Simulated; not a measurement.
Harmonic frequencies (cm⁻¹) at PBE0-D4/def2-TZVP from the program: 53, 57, 190, 223, 284, 334, 468, 596, 599, 734, 785, 836, 850, 870, 912, 916, 945, 956, 965, 980, 1208, 2227, 2250, 2262, 2265, 3594, 3919.

Each molecule was computed in one conformer, which needn't be the lowest.

(1) Which molecule is it?
A. `C=C[SiH2][SiH2]F`
B. `N[SiH](F)[SiH2]O`
C. `O[SiH2]N[SiH2]F`
D. `C=C[SiH](F)[GeH3]`

Answers

(1) C.

Wall-clock times of runs on species here: PBE0-D4/def2-TZVP vibrational analysis (4 runs), 62 s to 3.4 min each. They ran on 2 to 4 threads of Arm Neoverse V1 (where recorded), plus one NVIDIA H100 GPU for one of the runs. Some shared hosts and GPUs; development build.
